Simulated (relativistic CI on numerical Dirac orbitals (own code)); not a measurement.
## One change at a time: Db⁵⁷⁺

Base calculation: Dirac-Coulomb-Breit CI, orbitals from a KLI potential per configuration, model QED, unscaled Slater integrals.

Configuration list (outside the closed core [Ar] 3d10): 4s²4p⁶4d¹⁰4f², 4s²4p⁶4d⁹4f³, 4s²4p⁵4d¹⁰4f³, 4s²4p⁶4d¹⁰4f5s, 4s²4p⁶4d¹⁰4f5p, 4s²4p⁶4d¹⁰5s², 4s4p⁶4d¹⁰4f³, 4s²4p⁶4d⁹4f²5s, 4s²4p⁶4d¹⁰5s5p, 4s²4p⁶4d¹⁰4f5d, 4s²4p⁶4d⁹4f5s², 4s²4p⁶4d⁹4f²5p, 4s²4p⁶4d¹⁰5s5d, 4s²4p⁶4d¹⁰5p², 4s²4p⁶4d¹⁰4f5f, 4p⁶4d¹⁰4f⁴. Levels of other configurations are missing.

Variants: (1) valence Slater integrals scaled by 0.9; (2) Breit term removed; (3) non-relativistic limit. Shifts of the energy above 4s²4p⁶4d¹⁰4f² ³H4, in cm⁻¹, for the lowest level and the first level of each name with at least 55 % of one term (blank where a level changes its place among those of its configuration and J or its character, or is not in the variant):

| Level | Base | Δ(1) | Δ(2) | Δ(3) |
| --- | --- | --- | --- | --- |
| 4s²4p⁶4d¹⁰4f² ³H4 | 0 | 0 | 0 | 0 |
| 4s²4p⁶4d¹⁰4f² ³F2 | 48123 | -4073 | -2562 | -23026 |
| 4s²4p⁶4d¹⁰4f² ³P0 | 175383 | -15765 | -5516 | -56792 |
| 4s²4p⁶4d¹⁰4f² ³H5 | 252103 | +640 | +8255 | -252102 |
| 4s²4p⁶4d¹⁰4f² ³F3 | 279929 | -1766 | +5527 | -254832 |
| 4s²4p⁶4d¹⁰4f² ¹I6 | 336668 | -7082 | +11697 |  |
| 4s²4p⁶4d¹⁰4f² ³P1 | 377097 | -10875 | +1934 | -258506 |
| 4s²4p⁶4d¹⁰4f² ³H6 | 534746 | -2618 | +16700 |  |
| 4s²4p⁶4d¹⁰4f² ³F4 | 540468 | -2007 | +14272 |  |
| 4s²4p⁶4d¹⁰4f² ¹S0 | 740739 | -22221 | +7429 | -458994 |
| 4s²4p⁶4d⁹4f³ ⁵G°2 | 2894821 | +14446 | +6702 | -134242 |

At this charge energies of transitions that change n are usually good to better than 1 %, and those within a shell (Δn = 0) to a few per cent.

Ionisation energy from the two ground configurations alone: base 3438.4 eV; Breit term removed 3439.84 eV.

LS names give the leading component of a level, which can be under half, so a name can repeat, a term be missing and a line seem to break the LS rules.

Cost: 4 timed runs behind this took 0.72 to 1.2 s of wall time each, on one thread (processor not recorded).
